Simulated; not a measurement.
Reaction (adduct formation): `CBC` + H₂Se → `C[BH-](C)[SeH2+]`

Program: an electronic-structure code. Geometries: PBE0-D4/def2-TZVP. ΔE: electronic, gas phase. CCSD(T)/CBS adds triple-zeta CCSD(T) − MP2 to the extrapolated MP2 energy (def2 sets, frozen cores). For Se outer-core shells are correlated without core-valence functions, which leaves a few kJ/mol of doubt a bond. Scalar relativity is left out up to krypton. One conformer a species, not always the lowest.

`CBC`:

```xyz
10

C    -0.966    0.751   -0.642
B     0.151    0.395    0.383
C     0.879   -0.982    0.417
H    -0.479    1.388   -1.398
H    -1.765    1.368   -0.223
H    -1.394   -0.101   -1.175
H     0.468    1.227    1.194
H     1.938   -0.915    0.678
H     0.755   -1.592   -0.481
H     0.413   -1.539    1.246
```

H₂Se:

Cartesian coordinates in Å:
```
Se 0.163 -0.609 -0.267
H -1.001 -0.083 0.454
H 0.838 0.691 -0.187
```

`C[BH-](C)[SeH2+]`:

Z-matrix (Å, degrees):
```
C
B 1 1.597
H 1 1.094 2 114.8
H 1 1.096 2 113.7 3 125.2
H 1 1.097 2 107.3 3 -117.7
C 2 1.593 1 118.1 3 -172.1
Se 2 2.281 1 102.0 3 -56.3
H 2 1.214 1 115.5 3 44.1
H 6 1.094 2 114.5 1 172.7
H 6 1.096 2 113.5 1 48.0
H 6 1.098 2 107.7 1 -69.3
H 7 1.469 2 99.6 1 -168.4
H 7 1.472 2 100.9 1 -75.3
```

| species | CCSD(T)/CBS(def2) energy (Eh) |
| --- | --- |
| `CBC` | -105.11307 |
| H₂Se | -2401.89790 |
| `C[BH-](C)[SeH2+]` | -2507.01734 |

Work out ΔE.

ΔE = (-2507.01734) − (-105.11307) − (-2401.89790) = -0.00637 Eh = -4.0 kcal/mol.

Largest T1 diagnostic among the species: 0.009.

The D4 term adds −4.6 kcal/mol with B3LYP and −2.5 kcal/mol with PBE0; it sums over pairs of atoms, weighted by their polarisabilities, and B3LYP, whose exchange is more repulsive, gets the larger term. From PBE to PBE0 (25 % exact exchange), in def2-TZVPP and without D4, ΔE moves by +0.9 kcal/mol.

B3LYP here is the variant with VWN-RPA as its local correlation; programs differ in this.

Wall-clock times of runs on species here (3 to 13 atoms): PBE0-D4/def2-TZVPP single point (3 runs), 0.56 to 3.8 s each; PBE0-D4/def2-TZVP relaxation (3 runs), 3.7 to 32 s each; CCSD(T)/def2-TZVPP single point (3 runs), 1.4 s to 4.9 min each; PBE0-D4/def2-TZVP vibrational analysis (3 runs), 4.5 s to 3.4 min each. They ran on 2 to 4 threads of AMD EPYC 7R13 or Arm Neoverse V1 (where recorded). Some hosts were shared, and the program was a development build.
